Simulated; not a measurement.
Ionisation ladder of neon, from Ne to Ne9+. Each ion is in the ground configuration listed by NIST, and IE = E(next ion) - E(this ion), with E = 0 for the bare nucleus. All-electron calculation, Dirac Kohn-Sham, PBE, spin-unpolarised, spherical densities, finite nucleus; open shells fill j = l - 1/2 first; Fermi nuclear charge, rms radius 3.0055 fm. Program: a radial shooting solver on a logarithmic mesh with Libxc functionals.

species  configuration  E (hartree)  IE, Delta-SCF (eV)  -e(HOMO) (eV)   HOMO  IE, NIST (eV)       kind  error (eV)
Ne                [Ne]   -129.01345              22.436         13.298  2p3/2         21.565       exp.      +0.871
Ne+       [He] 2s2 2p5   -128.18895              43.217         32.228  2p3/2         40.963       exp.      +2.254
Ne2+      [He] 2s2 2p4   -126.60075              67.366         54.763  2p3/2         63.423       exp.      +3.943
Ne3+      [He] 2s2 2p3   -124.12510              94.549         80.474  2p3/2         97.190  semi-emp.      -2.641
Ne4+      [He] 2s2 2p2   -120.65049              124.71         109.26  2p1/2         126.25       exp.        -1.5
Ne5+      [He] 2s2 2p1   -116.06736              157.25         140.59  2p1/2         157.93       exp.        -0.7
Ne6+          [He] 2s2   -110.28849              207.75         192.46  2s1/2         207.27       exp.        +0.5
Ne7+          [He] 2s1   -102.65393              237.81         223.00  2s1/2         239.10  semi-emp.        -1.3
Ne8+              [He]    -93.91468              1208.6         1136.1  1s1/2         1195.8     theory       +12.7
Ne9+               1s1    -49.50105              1347.0         1280.8  1s1/2         1362.2     theory       -15.2

Reference values: NIST Atomic Spectra Database (exp. = measured, semi-emp. = semi-empirical, theory = theoretical value adopted there). The ionisation energy per charge of the ion left behind rises most, in proportion, at Ne8+ ([He]), from 29.726 to 134.28 eV. Against the entries that are not theoretical the mean signed error is +1.4 % and the largest +6.2 %. Spin polarisation and multiplet splitting are left out, so open shells lie too high by an amount that depends on their filling.

Beside tabulated values, note that spin-unpolarised runs miss the spin-polarisation part of the exchange energy of open shells.

Timing: 10 timed runs behind this took 0.02 to 0.05 s of wall time each (median 0.04 s), on one thread (processor not recorded).
